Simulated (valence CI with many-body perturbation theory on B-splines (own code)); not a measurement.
Fr6+: what the settings do

Computed by relativistic CI+MBPT: three valence electrons over a frozen Dirac-Fock core [Xe] 4f14 5d10, radial functions for each j: 6 s, 6 p, 5 d, 3 f, 1 g, with the one-electron correlation potential Σ1 (screened to all orders), the two-electron term Σ2, the three-electron term Σ3, Breit, model QED; selected single and double excitations, second order for the rest, scaled by the run's own slope (own B-spline code, finite nucleus).

With an open or low-lying f shell, different configurations can be misplaced against each other by up to about 5,000 cm⁻¹. No measured levels were compared; by estimate levels hold to about 250 cm⁻¹ or 0.2 % of their energy and the worst to 1 %, as in measured heavy ions of charge 2 to 7; those with d or f electrons hold less well.

The reference run has the lowest level (6s^2 6p1/2) J=1/2 and an ionisation energy of 80.6569 eV. Its largest variational space holds 3756 state functions.

Levels are named by their leading jj configuration (3d3/2^4 stands for four electrons in 3d with j = 3/2), which in mixed levels can hold well under half, so a name can repeat and another be missing. Letters in brackets count levels of one name in rising energy.

Changed runs:
A. cutoff of virtual states (hartree) 15138 → 120
B. scale of Σ1 1 → 0.8
C. Breit term on → off; orbitals per symmetry with explicit Σ2 and valence Breit (the others get mean screening factors) 5 → 3
D. Davidson tolerance 2e-05 → 0.03 (bad on purpose)

Excitation energies of the reference run in cm⁻¹, and shifts in cm⁻¹:

```tsv
Level	Reference	A	B	C	D
(6s^2 6p3/2) J=3/2	54276	-70	-471	+592	+1.3
(6s 6p1/2^2) J=1/2	116992	-30	-483	-292	+1.7
(6s 6p1/2 6p3/2) J=3/2 [a]	155667	-92	-879	+230	+4.8
(6s 6p1/2 6p3/2) J=5/2	166873	-94	-931	+274	+15
(6s 6p1/2 6p3/2) J=3/2 [b]	181873	-94	-1000	+308	+7.4
(6s 6p1/2 6p3/2) J=1/2	189441	-87	-919	+206	+16
(5f5/2 6s^2) J=5/2	201533	+81	-658	+1005	+7.5
(5f7/2 6s^2) J=7/2	203593	+68	-793	+1105	+6.3
(6s 6p3/2^2) J=5/2	214782	-147	-1454	+853	+11
(6s^2 6d3/2) J=3/2	224654	-105	-1661	+808	+7.1
(6s^2 6d5/2) J=5/2	237815	-121	-1699	+913	+13
(6s 6p3/2^2) J=1/2	245804	-158	-1430	+827	+13
Ionisation energy (eV)	80.6569	-0.0305	-0.3703	+0.1247	-0.00016
```

Time and hardware: 5 timed runs behind this took 60 to 87 s of wall time each (median 81 s), on one thread of Arm Neoverse V1. The hosts were shared with other jobs, which can slow a run.
